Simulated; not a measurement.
Neutral flerovium, 114 electrons, occupied as [Rn] 5f14 6d10 7p2 7d2 (a chosen configuration; the ground configuration is not known). All-electron calculation, Dirac Kohn-Sham, PW91, spin-unpolarised, spherical densities, finite nucleus; open shells are shared between the two j in proportion to 2j + 1; Fermi nuclear charge, rms radius 6.1 fm (estimated from 0.836 A^(1/3) + 0.57 fm). Program: a radial shooting solver on a logarithmic mesh with Libxc functionals.

Radial electron density D(r) = 4 pi r^2 rho(r):

```
   r/bohr * D(r) (the largest magnitude, 237, reaches the edge; | marks zero)
0.0005208 |         *
 0.000621 |           *
0.0007346 |             *
0.0008759 |                *
 0.001036 |                   *
 0.001236 |                       *
 0.001462 |                          *
 0.001729 |                              *
 0.002062 |                                  *
 0.002439 |                                      *
 0.002908 |                                          *
  0.00344 |                                             *
 0.004102 |                                               *
 0.004853 |                                                *
  0.00574 |                                                *
 0.006845 |                                               *
 0.008097 |                                             *
 0.009656 |                                          *
  0.01142 |                                        *
  0.01362 |                                        *
  0.01611 |                                         *
  0.01906 |                                             *
  0.02273 |                                                 *
  0.02688 |                                                    *
  0.03206 |                                                     *
  0.03792 |                                                  *
  0.04522 |                                             *
  0.05349 |                                            *
  0.06328 |                                               *
  0.07546 |                                                    *
  0.08926 |                                                      *
   0.1064 |                                                 *
   0.1259 |                                         *
   0.1501 |                                      *
   0.1776 |                                        *
   0.2101 |                                          *
   0.2505 |                                    *
   0.2963 |                          *
   0.3534 |                  *
    0.418 |                 *
   0.4985 |                 *
   0.5897 |               *
   0.6975 |           *
   0.8318 |       *
   0.9839 |     *
    1.173 |    *
    1.388 |  *
    1.655 | *
    1.958 |*
    2.316 |*
    2.762 *
    3.267 *
    3.895 *
    4.608 *
    5.495 *
      6.5 *
    7.689 *
    9.169 *
    10.85 *
    12.93 *
     15.3 *
    18.24 *
    21.58 *
```

D(r) has 5 maxima, at r = 0.00530, 0.0298, 0.0864, 0.205, 0.471 bohr, and minima at 0.0131, 0.0522, 0.149, 0.398 bohr, inside which lie 2.29, 10.47, 30.24, 63.49 electrons.

Run time: the run behind this needed 0.23 s of wall time on one thread (processor not recorded).
